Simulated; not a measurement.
`[SiH3][GaH][CH]=S` + HCl → `[SiH3][GaH][Cl]` + `C=S` at 400 K and 1 bar (ligand exchange at a Ga–C bond).

Isolated molecules relaxed with PBE0-D4/def2-TZVP; ΔE leaves out vibrations. CBS: MP2 limit from def2 TZ/QZ plus the TZ coupled-cluster correction, frozen cores. This one scheme is used for every species. For Ga outer-core shells are correlated without core-valence functions, which leaves a few kJ/mol of doubt a bond. Scalar relativity is left out up to krypton. One conformer a species, not always the lowest. Close contacts that the SMILES don't draw, and that count in the energies: S···Ga 2.59 Å in `[SiH3][GaH][CH]=S`.

```
            species  CCSD(T)/CBS energy (Eh)  H − E (kJ/mol)  S (J/(mol·K))
`[SiH3][GaH][CH]=S`              -2651.80881           158.0          403.5
                HCl               -460.38127            29.6          195.4
  `[SiH3][GaH][Cl]`              -2675.24391           113.7          373.6
              `C=S`               -436.98974            79.4          242.5
```

H − E and S are ideal-gas, rigid-rotor, harmonic terms from PBE0-D4/def2-TZVP, for one conformer and one mirror image of each species. 1 Eh = 2625.50 kJ/mol, R = 8.31446 J/(mol·K).

Problem. By hand: ΔE, ΔH, ΔS and ΔG.

Solution. ΔE = (-2675.24391) + (-436.98974) − (-2651.80881) − (-460.38127) = -0.04357 Eh = -114.4 kJ/mol. Δ(H − E) = 113.7 + 79.4 − 158.0 − 29.6 = 5.5, so ΔH = -108.9 kJ/mol. ΔS = 373.6 + 242.5 − 403.5 − 195.4 = 17.2 J/(mol·K). ΔG = -108.9 − 400 × (17.2)/1000 = -115.8 kJ/mol.

Problem. By hand: the equilibrium constant, and the temperature at which ΔG would vanish if ΔH and ΔS stayed fixed.

Solution. log₁₀ K = −ΔG/(RT ln 10) = 15.1. ΔH and −TΔS have one sign here, so there is no such temperature.

ΔH outweighs TΔS. A doubt of 5 kJ/mol in ΔE shifts log₁₀ K by 0.7 here. Other conformers and mirror images would add mixing entropy, several J/(mol·K) or more a flexible species. Modes under 60 cm⁻¹, often nearly free rotors, make the harmonic entropy too high. These are equilibria of isolated gas molecules and say nothing of rates. Largest T1 diagnostic: 0.018 (customary marks: 0.02 for closed shells, 0.045 for open ones).

Wall-clock times of runs on species here (2 to 9 atoms): PBE0-D4/def2-TZVP relaxation (4 runs), 0.65 to 69 s each; PBE0-D4/def2-TZVP vibrational analysis (4 runs), 1.5 s to 2.1 min each. They ran on 2 to 4 threads of various AMD EPYC, Arm Neoverse and Intel Xeon processors (where recorded). Some hosts were shared, and the program was a development build.
